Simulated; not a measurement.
H I, configuration 2s1 (not the ground configuration).

Method: non-relativistic Kohn-Sham, OLYP, spin-polarised, spherical densities, point nucleus; open shells are filled with parallel spins first; computed with a radial shooting solver on a logarithmic mesh with Libxc functionals.

Energy parts (eV):
total: -3.705
kinetic: 3.705
electron-nucleus: -7.089
Hartree: 2.221
exchange-correlation: -2.541

Orbitals (lengths in bohr, moments of r in powers of bohr; r(90%) holds 90 % of the orbital's charge):
2s up: occ. 1; eigenvalue (eV) -2.1122; <1/r> 0.2605; <r> 5.537; <r^4> 2106; r(90%) 8.33

The highest occupied level is 2s up at -2.112 eV. Summed over all electrons, <r^2> = 35.57 bohr^2, which gives a Langevin (diamagnetic) susceptibility term of -28.2 x 10^-6 cm^3/mol. The electron density at the nucleus is 0.04489 e/bohr^3. The spin density at the nucleus is 0.04489 e/bohr^3 (2s 0.04489), a Fermi contact field of 2.35 T.

Run on one thread of a shared host, so times are rough (Arm Neoverse V2): 0.07 s of CPU time, 0.07 s wall, 26 iterations on 2597 mesh points.

Empty levels of this run are not shown, since the potential may be unsettled where no density lies.
